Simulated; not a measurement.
Am, configuration [Hg] 5f7 6p4 7s2 6f2 (not the ground configuration). Method: Dirac Kohn-Sham, PBEsol, spin-unpolarised, spherical densities, finite nucleus; open shells fill j = l - 1/2 first; Fermi nuclear charge, rms radius 5.9048 fm; computed with a radial shooting solver on a logarithmic mesh with Libxc functionals.

Unscreened Slater integrals over Kohn-Sham orbitals (cm^-1). Large and small components are both included. Empty in this configuration: 6d3/2.

integral,value
"F0(6f5/2,6f5/2)",20035
"F2(6f5/2,6f5/2)",10227
"F4(6f5/2,6f5/2)",6601.0
"F0(6f5/2,7s1/2)",26079
"G3(6f5/2,7s1/2)",2472.9
"F0(6f5/2,5f7/2)",26689
"F2(6f5/2,5f7/2)",1617.7
"F4(6f5/2,5f7/2)",448.44
"G2(6f5/2,5f7/2)",322.07
"G4(6f5/2,5f7/2)",242.90
"G6(6f5/2,5f7/2)",187.11
"F0(6f5/2,5f5/2)",26700
"F2(6f5/2,5f5/2)",1555.5
"F4(6f5/2,5f5/2)",429.49
"G0(6f5/2,5f5/2)",308.11
"G2(6f5/2,5f5/2)",318.26
"G4(6f5/2,5f5/2)",238.91
"F0(6f5/2,6d3/2)",26346
"F2(6f5/2,6d3/2)",4230.5
"G1(6f5/2,6d3/2)",1653.6
"G3(6f5/2,6d3/2)",1049.4
"F0(7s1/2,7s1/2)",60280
"F0(7s1/2,5f7/2)",75177
"G3(7s1/2,5f7/2)",5503.9
"F0(7s1/2,5f5/2)",75396
"G3(7s1/2,5f5/2)",5216.6
"F0(7s1/2,6d3/2)",67108
"G2(7s1/2,6d3/2)",23689
"F0(5f7/2,5f7/2)",155920
"F2(5f7/2,5f7/2)",76763
"F4(5f7/2,5f7/2)",49774
"F6(5f7/2,5f7/2)",36404
"F0(5f7/2,5f5/2)",157970
"F2(5f7/2,5f5/2)",77824
"F4(5f7/2,5f5/2)",50490
"G2(5f7/2,5f5/2)",77728
"G4(5f7/2,5f5/2)",50440
"G6(5f7/2,5f5/2)",36905
"F0(5f7/2,6d3/2)",97635
"F2(5f7/2,6d3/2)",34603
"G3(5f7/2,6d3/2)",16263
"G5(5f7/2,6d3/2)",12180
"F0(5f5/2,5f5/2)",160100
"F2(5f5/2,5f5/2)",78984
"F4(5f5/2,5f5/2)",51286
"F0(5f5/2,6d3/2)",98075
"F2(5f5/2,6d3/2)",33949
"G1(5f5/2,6d3/2)",20631
"G3(5f5/2,6d3/2)",15399
"F0(6d3/2,6d3/2)",80386
"F2(6d3/2,6d3/2)",42916

Timing: the calculation behind this took 0.4 s of wall time on one thread of Intel Xeon Platinum 8259CL. The host was shared, so the time is rough.
